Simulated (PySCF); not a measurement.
C₆H₄BrNO₂.
Bonds: O1–N2 (double), N2–O3, N2–C4, C4–C5 (aromatic), C5–C6 (aromatic), C6–C7 (aromatic), C7–C8 (aromatic), C8–C9 (aromatic), C9–Br10, C4–C9 (aromatic). Hydrogens: H11 on C5; H12 on C6; H13 on C7; H14 on C8.

Level of theory: PBE0-D3(BJ)/def2-SVP geometry optimisation, gas phase (PySCF 2.14.0).

Task: What internal coordinates does the optimisation give?

Result: 
```json
{"bond": "O1=N2, N2–O3", "length (Å)": "1.209"}
{"bond": "N2–C4", "length (Å)": "1.469"}
{"bond": "C4–C5", "length (Å)": "1.394"}
{"bond": "C5–C6", "length (Å)": "1.388"}
{"bond": "C6–C7", "length (Å)": "1.394"}
{"bond": "C7–C8", "length (Å)": "1.391"}
{"bond": "C8–C9", "length (Å)": "1.398"}
{"bond": "C9–Br10", "length (Å)": "1.876"}
{"bond": "C4–C9", "length (Å)": "1.400"}
{"bond": "C5–H11", "length (Å)": "1.091"}
{"bond": "C6–H12", "length (Å)": "1.092"}
{"bond": "C7–H13", "length (Å)": "1.092"}
{"bond": "C8–H14", "length (Å)": "1.091"}
```

Bonds in one row agree within 0.01 Å and their mean is given. A selection of angles:
```json
{"angle": "O1–N2–O3", "degrees": "125.7"}
{"angle": "O1–N2–C4", "degrees": "117.8"}
{"angle": "O3–N2–C4", "degrees": "116.4"}
{"angle": "N2–C4–C5", "degrees": "116.1"}
{"angle": "N2–C4–C9", "degrees": "123.0"}
{"angle": "C5–C4–C9", "degrees": "120.9"}
{"angle": "C4–C5–C6", "degrees": "120.2"}
{"angle": "C5–C6–C7", "degrees": "119.4"}
{"angle": "C6–C7–C8", "degrees": "120.4"}
{"angle": "C7–C8–C9", "degrees": "120.7"}
{"angle": "C8–C9–Br10", "degrees": "117.6"}
{"angle": "C4–C9–C8", "degrees": "118.4"}
{"angle": "C4–C9–Br10", "degrees": "124.0"}
```

Torsions: O1–N2–C4–C5 -144° (anticlinal). The mirror-image conformer, all signs reversed, is as good.

Of the pairs four or more bonds apart, O1···Br10 is among the closest relative to their van der Waals radii: 2.99 Å, 89 % of the sum of Bondi's values. The 6-membered ring C4–C5–C6–C7–C8–C9 has internal angles of 118.4° to 120.9°; it is planar, 0.01 Å rms from its mean plane, widest ring torsion 2°. N2 (nitro nitrogen) is planar (angles 125.7°, 117.8° and 116.4°, sum 360.0°, 0.01 Å off the plane of its three neighbours).

Point group: C1 (no symmetry element, even within 0.4 Å). No frequency check.

Hardware: one thread of an Intel Xeon 6975P-C (shared host). Cost: 2.5 min wall, 0.82 GiB resident at most. That covers the optimisation of the geometry.
